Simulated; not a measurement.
Consider the formal exchange of groups at the Si–N bond: `B[SiH](N)Cl` + CH₄ → `B[SiH](C)Cl` + NH₃.

Isolated molecules relaxed with PBE0-D4/def2-TZVP; ΔE leaves out vibrations. CCSD(T)/CBS adds triple-zeta CCSD(T) − MP2 to the extrapolated MP2 energy (def2 sets, frozen cores). This one scheme is used for every species. DFT in def2-TZVPP. B3LYP here is the variant with VWN-RPA as its local correlation; programs differ in this. HSE06 is defined as in plane-wave codes. One conformer a species, not always the lowest. Close contacts that the SMILES don't draw, and that count in the energies: Cl···B 2.18 Å in `B[SiH](N)Cl`.

```tsv
level	ΔE (kJ/mol)	difference from CCSD(T)/CBS
LDA (SPW92)	94.6	37.4
PBE-D4	75.4	18.2
B97M-V	65.7	8.5
PBE0-D4	67.2	10.0
B3LYP-D4	63.0	5.8
r2SCANh-D4	69.2	12.0
r2SCAN0-D4	66.4	9.2
HSE06-D4	67.4	10.2
BHLYP-D4	53.7	-3.5
CAM-B3LYP-D4	62.6	5.4
ωB97X-V	58.4	1.2
B2PLYP	62.5	5.3
PBE-QIDH	63.3	6.1
PBE	75.3	18.1
revPBE	68.2	11.0
r2SCAN	71.3	14.1
PBE0	67.4	10.2
B3LYP	62.8	5.6
r2SCANh	69.4	12.2
r2SCAN0	66.6	9.4
HSE06	67.6	10.4
BHLYP	54.0	-3.2
CAM-B3LYP	62.9	5.7
LC-ωPBE	62.9	5.7
RPA@PBE/def2-TZVPP	56.7	-0.5
HF/def2-SVP	33.8	-23.4
MP2/def2-SVP	67.5	10.3
CCSD/def2-SVP	59.0	1.8
CCSD(T)/def2-SVP	63.8	6.6
HF/def2-TZVPP	29.0	-28.2
MP2/def2-TZVPP	63.9	6.7
SCS-MP2/def2-TZVPP	57.0	-0.2
CCSD/def2-TZVPP	52.0	-5.2
CCSD(T)/def2-TZVPP	58.1	0.9
HF/def2-QZVPP	28.8	-28.4
MP2/def2-QZVPP	63.3	6.1
SCS-MP2/def2-QZVPP	56.2	-1.0
HF/CBS(def2)	28.7	-28.5
MP2/CBS(def2)	63.0	5.8
CCSD/CBS(def2)	51.2	-6.0
CCSD(T)/CBS	57.2	0
```

Largest T1 diagnostic among the species: 0.012.

At CCSD(T), def2-SVP lies +6.6 kJ/mol from the extrapolated value and def2-TZVPP +0.9 kJ/mol. From r2SCAN to r2SCAN0 (25 % exact exchange), in def2-TZVPP and without D4, ΔE moves by −4.7 kJ/mol. In def2-TZVPP, CCSD(T) changes the Hartree–Fock value by +29.1 kJ/mol (the triples alone add +6.1 kJ/mol) and MP2 changes it by +34.9 kJ/mol.

CCSD(T)/CBS has its own doubt, a few kJ/mol and more with outer-core shells, so smaller differences from it don't rank the levels.

Wall-clock times of runs on species here (4 to 10 atoms): CCSD(T)/def2-SVP single point (4 runs), 0.2 to 3.7 s each; CAM-B3LYP-D4/def2-TZVPP single point (4 runs), 0.35 to 4.7 s each; B3LYP-D4/def2-TZVPP single point (4 runs), 0.4 to 7 s each; wB97X-V/def2-TZVPP single point (4 runs), 0.75 to 11 s each; PBE0-D4/def2-TZVP relaxation (4 runs), 0.85 to 86 s each; PBE0-D4/def2-TZVP vibrational analysis (4 runs), 1.7 s to 2.7 min each. They ran on 2 threads of various AMD EPYC and Arm Neoverse processors (where recorded). Some hosts were shared with other jobs. The program was a development build.
